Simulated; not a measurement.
Reactions of CH5NbO4, SMILES `C[O][Nb](=[O])([OH])[OH]`.

Computed with an electronic-structure code on PBE0-D4/def2-TZVP structures; ΔE is electronic, products minus reactants. CBS: MP2 limit from def2 TZ/QZ plus the TZ coupled-cluster correction, frozen cores. This one scheme is used for every species. DFT in def2-TZVPP. B3LYP here is the variant with VWN-RPA as its local correlation; programs differ in this. Triplets are unrestricted, without spin–orbit coupling. def2 core potentials past Kr. For Nb outer-core shells are correlated without core-valence functions, which leaves a few kJ/mol of doubt a bond. Each species was taken in one conformer, which may not be the lowest.

```tsv
reaction	CCSD(T)/CBS(def2) (kcal/mol)
`C[O][Nb](=[O])([OH])[OH]` → `[CH2]` (triplet) + `[O]=[Nb]([OH])([OH])[OH]`	90.9
`C[O][Nb](=[O])([OH])[OH]` + NH₃ → `[NH2][Nb](=[O])([OH])[OH]` + CH₃OH	?
`C[O][Nb](=[O])([OH])[OH]` + `N=C(F)Cl` → `C/N=C(/F)Cl` + `[O]=[Nb]([OH])([OH])[OH]`	-8.3
`C[O][Nb](=[O])([OH])[OH]` + H₂O → `[O]=[Nb]([OH])([OH])[OH]` + CH₃OH	1.3
`C[O][Nb](=[O])([OH])[OH]` + CH₄ → `[CH3][Nb](=[O])([OH])[OH]` + CH₃OH	35.1
`C[O][Nb](=[O])([OH])[OH]` + HCl → `[O]=[Nb]([OH])([OH])[Cl]` + CH₃OH	-7.3
`C[O][Nb](=[O])([OH])[OH]` + `BBO` → `BB(C)O` + `[O]=[Nb]([OH])([OH])[OH]`	-24.0
`C[O][Nb](=[O])([OH])[OH]` + H–F → `[O]=[Nb]([OH])([OH])[F]` + CH₃OH	?
```

Q: Fill in the missing values. (Estimate.)

A: Computed: `C[O][Nb](=[O])([OH])[OH]` + NH₃ → `[NH2][Nb](=[O])([OH])[OH]` + CH₃OH: +16.9 kcal/mol; `C[O][Nb](=[O])([OH])[OH]` + H–F → `[O]=[Nb]([OH])([OH])[F]` + CH₃OH: -7.2 kcal/mol.

Largest T1 diagnostic: 0.022, for `[O]=[Nb]([OH])([OH])[OH]`.

Wall times of runs on species here (2 to 11 atoms): PBE0-D4/def2-TZVPP single point (17 runs), 0.15 to 9 s each; PBE0-D4/def2-TZVP vibrational analysis (15 runs), 0.8 s to 3.5 min each. They ran on 2 to 4 threads of various AMD EPYC and Arm Neoverse processors (where recorded). Some hosts were shared with other jobs. The program was a development build.
